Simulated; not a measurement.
Reaction: CH3Si (SMILES C[Si], doublet) → CH3Si (SMILES [SiH2]=[CH], doublet)
Each species at its own B3LYP-D3(BJ)/def2-TZVP minimum.

Quantity: isomerisation energy (electronic), in kcal/mol. UHF or UKS for unpaired electrons; spin-orbit terms are left out. CBS(X,Y): correlation extrapolated as X^-3, Hartree-Fock from the larger set. A bracket is a step between two methods taken in the basis named. Functionals run without relativity, which enters their misses. '+ core + X2C': CCSD(T) terms for core correlation (cc-pwCVTZ, 1s frozen past Ne) and scalar relativity (cc-pVTZ-DK). The UHF reference of CH3Si (C[Si], doublet) is spin-contaminated (<S^2> up to 0.04 over the pure value in the sets run). The UHF reference of CH3Si ([CH]=[SiH2], doublet) is spin-contaminated (<S^2> up to 0.40 over the pure value in the sets run).

CCSD(T)/CBS(cc-pV(T+d)Z,cc-pV(Q+d)Z) + [CCSDT(Q) - CCSD(T)]/cc-pV(T+d)Z + core + X2C gives 32.2 kcal/mol.

Q: How far off this value is PBE/def2-TZVPD, in which direction, and how far these levels: r2SCAN/def2-TZVPD, B3LYP/def2-TZVPD, PBE0/def2-TZVPD, wB97M-V/def2-TZVPD, CCSD(T)/CBS(cc-pV(T+d)Z,cc-pV(Q+d)Z) + core + X2C?

A: PBE gives 33.3 kcal/mol, 1.1 kcal/mol above it. Differences of the others: r2SCAN/def2-TZVPD -3.5; B3LYP/def2-TZVPD 0.2; PBE0/def2-TZVPD 2.1; wB97M-V/def2-TZVPD 1.9; CCSD(T)/CBS(cc-pV(T+d)Z,cc-pV(Q+d)Z) + core + X2C 1.1 kcal/mol.
